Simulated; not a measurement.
`ClB[CH2][SnH3]` and `OCBCl` differ in one atom or group.

PBE0-D4/def2-TZVP geometries, multiplicity 1. Each molecule was computed in one conformer, which needn't be the lowest.

Elements past krypton have def2 core potentials.

```
                                          property  `ClB[CH2][SnH3]`
                 HOMO energy (PBE/def2-TZVPP) / eV             -6.93
             HOMO energy (ωB97M-V/def2-TZVPP) / eV            -10.40
  size of the dipole moment (B3LYP/def2-TZVPP) / D              1.82
              HOMO–LUMO gap (PBE0/def2-TZVPP) / eV              7.00
size of the dipole moment (ωB97M-V/def2-TZVPP) / D              1.82
                 LUMO energy (PBE/def2-TZVPP) / eV             -2.12
```

Q: Give the same properties after the change, and the shifts. (An estimate is asked.)

A: the program gave:
```tsv
property	`OCBCl`	shift
HOMO energy (PBE/def2-TZVPP) / eV	-6.45	0.48
HOMO energy (ωB97M-V/def2-TZVPP) / eV	-10.56	-0.16
size of the dipole moment (B3LYP/def2-TZVPP) / D	1.24	-0.58
HOMO–LUMO gap (PBE0/def2-TZVPP) / eV	6.65	-0.35
size of the dipole moment (ωB97M-V/def2-TZVPP) / D	1.24	-0.58
LUMO energy (PBE/def2-TZVPP) / eV	-2.45	-0.33
```

With PBE0 the HOMO rises by 0.10 eV and the LUMO falls by 0.25 eV, so the gap narrows by about 0.35 eV. PBE moves the HOMO by 0.48 eV and ωB97M-V by -0.16 eV. Dipoles are sizes alone; their direction can turn.

B3LYP here is the variant with VWN-RPA as its local correlation; programs differ in this.

Positive LUMOs are unbound, so they and the gaps depend on the basis.

Wall-clock times of runs on species here (8 to 10 atoms): PBE0-D4/def2-TZVPP single point (2 runs), 2.7 to 2.9 s each on 2 to 4 threads; B97M-V/def2-TZVPP single point, 10 s on 2 threads; wB97M-V/def2-TZVPP single point (2 runs), 10 to 12 s each on 2 to 4 threads; PBE0-D4/def2-TZVP relaxation (2 runs), 25 to 63 s each on 2 to 4 threads; PBE0-D4/def2-TZVP vibrational analysis, 99 s on 2 threads. The processor was Arm Neoverse V1. The hosts were shared, and the program was a development build.
